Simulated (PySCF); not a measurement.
C8H8O3: 1,3-butadiene and maleic anhydride

A complex built from 1,3-butadiene and maleic anhydride; neutral, singlet.

| part | name | SMILES | atoms | charge | multiplicity |
| --- | --- | --- | --- | --- | --- |
| 1 | 1,3-butadiene | C=CC=C | 1–10 | 0 | 1 |
| 2 | maleic anhydride | O=C1C=CC(=O)O1 | 11–19 | 0 | 1 |

```tsv
atom	part	x (Å)	y (Å)	z (Å)
C1	1	-1.826	0.132	0.002
C2	1	-0.607	-0.396	-0.002
C3	1	0.606	0.394	-0.002
C4	1	1.827	-0.130	0.002
H5	1	-2.714	-0.477	0.001
H6	1	-1.978	1.199	0.007
H7	1	-0.476	-1.470	-0.003
H8	1	0.473	1.468	-0.006
H9	1	2.712	0.483	0.004
H10	1	1.982	-1.197	0.005
O11	2	2.229	-0.605	3.601
C12	2	1.124	-0.168	3.600
C13	2	0.664	1.251	3.601
C14	2	-0.665	1.251	3.599
C15	2	-1.124	-0.168	3.600
O16	2	-2.229	-0.606	3.602
O17	2	0.000	-0.956	3.598
H18	2	1.357	2.071	3.602
H19	2	-1.358	2.071	3.598
```

The parts are rigid, face to face. Here part 2 stands at height 3.6 Å (along z), slip 0 Å (along x) and twist 0° (about its own z axis). The height is then varied.

Level of theory: GIAO PBE0/pcSseg-1 NMR shielding, non-relativistic, gas phase, in PySCF. Geometry: GFN2-xTB.

Δδ = σ(isolated, relaxed part) − σ(cluster), in ppm.

Results

| height (Å) | C1 | C4 | H8 | O11 | O16 | O17 |
| --- | --- | --- | --- | --- | --- | --- |
| 3 | +6.7 | +9.3 | -0.86 | -15.9 | -11.0 | +5.0 |
| 3.2 | +4.4 | +6.5 | -0.71 | -11.2 | -7.9 | +3.1 |
| 3.4 | +2.8 | +4.6 | -0.59 | -8.4 | -6.1 | +1.9 |
| 3.6 | +1.7 | +3.4 | -0.50 | -6.7 | -5.1 | +1.1 |
| 3.8 | +1.0 | +2.5 | -0.43 | -5.5 | -4.3 | +0.5 |
| 4 | +0.6 | +1.9 | -0.37 | -4.7 | -3.8 | +0.2 |
| 4.5 | +0.1 | +1.0 | -0.29 | -3.0 | -2.6 | -0.2 |
| 5.5 | -0.1 | +0.5 | -0.19 | -1.3 | -1.2 | -0.2 |

The 8 runs took 11 min in all, one thread each of Arm Neoverse N1 on a shared host, launched as `OMP_NUM_THREADS=1 python cluster_run.py task.json out`.
